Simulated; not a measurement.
A set of 12 reactions (group exchange), with CCSD(T)/CBS values in kJ/mol:

```csv
reaction,ΔE
`[AlH2][SiH2][O][AlH][SiH3]` + `FCS` → `F[CH](S)[AlH][SiH3]` + `O[SiH2][AlH2]`,210.2
`[SiH3]S[SiH2]S` + `[CH3][GaH2]` → `[CH3][GaH][SiH3]` + `S[SiH2]S`,44.6
`C[SiH2][SnH2][F]` + `F[SiH2][SiH3]` → `C[SiH2][SiH2][SiH2]F` + `[F][SnH3]`,23.7
`FCO[SiH2][SeH]` + `C[SiH2]O` → `O[SiH2][SiH2][SeH]` + `COCF`,183.0
`O/C([SiH3])=C/[SiH3]` + `C=C(N)N` → `NC(N)=C[SiH3]` + `C=C(O)[SiH3]`,-7.1
`N#CC[SeH]` + `CO[SiH2]F` → `F[SiH2]OC[SeH]` + `CC#N`,-26.2
`N#CC[SeH]` + SiH₄ → `[SiH3][SeH]` + `CC#N`,-124.6
`COBO` + `CCS` → `CC(S)BO` + CH₃OH,136.3
`[Cl][Ge]([Cl])([Cl])[Br]` + `CCCCNC(C)C` → `CC(C)[NH][Ge]([Cl])([Cl])[Cl]` + `CCCCBr`,12.2
`CC(C)BS` + `CCCl` → `CC(Cl)BS` + `CCC`,-1.6
`CC(Cl)[SiH2]N` + `[NH2][GeH3]` → `N[SiH2][GeH2][NH2]` + `CCCl`,-10.7
`[F][Zr]([F])([Cl])[Cl]` + CH₃NH₂ → `[NH2][Zr]([F])([Cl])[Cl]` + `CF`,112.5
```

Program: an electronic-structure code. Geometries: PBE0-D4/def2-TZVP. ΔE: electronic, gas phase. CCSD(T)/CBS is the MP2 limit (def2-TZVPP, def2-QZVPP) plus CCSD(T) − MP2 in def2-TZVPP, frozen cores. This one scheme is used for every species. DFT in def2-TZVPP. B3LYP here is the variant with VWN-RPA as its local correlation; programs differ in this. Elements past krypton have def2 core potentials. For Br, Ga, Ge, Se, Sn, Zr outer-core shells are correlated without core-valence functions, which leaves a few kJ/mol of doubt a bond. Scalar relativity is left out up to krypton. One conformer a species, not always the lowest. Close contacts that the SMILES don't draw, and that count in the energies: H···Al 1.82 Å in `[AlH2][SiH2][O][AlH][SiH3]`; Al···S 2.55 Å in `F[CH](S)[AlH][SiH3]`.

**Question.** Give the mean, mean absolute and largest difference (level minus CCSD(T)/CBS, kJ/mol) for: PBE-D4, r2SCAN-D4, PBE0-D4, ωB97X-V, B2PLYP, r2SCAN, B3LYP, HF/def2-TZVPP, MP2/def2-TZVPP, CCSD(T)/def2-TZVPP, HF/def2-QZVPP, SCS-MP2/def2-QZVPP, MP2/CBS(def2), CCSD/CBS(def2). (Best estimate.)

**Answer.** The program gave:
| level | mean | mean absolute | largest |
| --- | --- | --- | --- |
| PBE-D4 | -4.4 | 7.4 | -28.5 |
| r2SCAN-D4 | -0.5 | 4.5 | 8.8 |
| PBE0-D4 | -2.6 | 5.4 | -19.0 |
| ωB97X-V | 0.2 | 3.2 | 8.0 |
| B2PLYP | 0.5 | 3.4 | -10.0 |
| r2SCAN | -0.5 | 4.7 | 8.9 |
| B3LYP | -1.4 | 6.7 | -20.2 |
| HF/def2-TZVPP | 1.8 | 7.6 | -27.1 |
| MP2/def2-TZVPP | 2.6 | 3.1 | 10.6 |
| CCSD(T)/def2-TZVPP | -0.2 | 2.2 | 7.4 |
| HF/def2-QZVPP | 2.6 | 7.8 | -25.4 |
| SCS-MP2/def2-QZVPP | 2.8 | 3.5 | 9.6 |
| MP2/CBS(def2) | 2.7 | 3.6 | 13.0 |
| CCSD/CBS(def2) | 0.3 | 1.6 | -3.5 |

The largest T1 diagnostic in the set is 0.017, for `[F][Zr]([F])([Cl])[Cl]` (customary mark 0.02).

CCSD(T)/CBS is a level of theory with its own doubt, and the functionals carry their triple-zeta basis error, so these figures describe this set and don't rank the functionals.

Wall times of runs on species here (5 to 25 atoms): PBE-D4/def2-TZVPP single point (45 runs), 0.45 to 9 s each on 2 to 5 threads, plus one NVIDIA H100 GPU for 4 of the runs; wB97X-V/def2-TZVPP single point (45 runs), 1.1 to 19 s each on 2 to 5 threads, plus one NVIDIA H100 GPU for 4 of the runs; MP2/def2-QZVPP single point (40 runs), 3.6 to 42 s each on 2 to 5 threads, plus one NVIDIA H100 GPU for 4 of the runs; PBE0-D4/def2-TZVP vibrational analysis (34 runs), 7.5 s to 6.7 min each on 2 to 5 threads, plus one NVIDIA H100 GPU for 2 of the runs. They ran on various AMD EPYC, Arm Neoverse and Intel Xeon processors (where recorded). Some hosts and some GPUs were shared with other jobs. The program was a development build.
